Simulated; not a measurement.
The gradient vanishes at this geometry of Ge2H10Si2 (drawn as [SiH3][SiH]([GeH3])[GeH3]) (point group Cs).

```xyz
14

Si     0.6235     1.9137    -1.0814
Si     0.4901     0.0465     0.3629
Ge    -1.4942     0.1196     1.7328
Ge     0.6251    -2.0326    -0.8533
H     -0.5785     2.7724    -0.9402
H      0.7186     1.4764    -2.4962
H      1.8227     2.7260    -0.7584
H      1.6592     0.0931     1.2820
H     -1.1201     0.2027     3.2257
H     -2.3623     1.3462     1.3893
H     -2.3556    -1.1416     1.5254
H     -0.6134    -2.9105    -0.5868
H      1.8752    -2.8284    -0.4297
H      0.7097    -1.7837    -2.3721
```
Charge 0, spin multiplicity 1.

Is this stationary point a minimum or a saddle point for B3LYP (VWN5)/def2-TZVP, restricted? Give the evidence from the Hessian.

Saddle of order 3, 105i, 89i, 86i cm⁻¹. Vibrational wavenumbers (cm⁻¹): 105i, 89i, 86i, 78, 88, 118, 266, 372, 420, 434, 451, 464, 512, 530, 551, 682, 696, 798, 818, 880, 884, 887, 887, 899, 948, 953, 2110, 2114, 2118, 2121, 2122, 2124, 2187, 2211, 2220, 2222. The lowest imaginary mode moves mainly H7, H5, H6. Stepping along it and relaxing lowers the energy by 2.61 kcal/mol: the bonds are kept (that point against this one: another conformation, Ge–Si–Si–H torsions 58/62/178/179° against 2/3/117/118/122/123°), and the point group is then Cs (minimum).
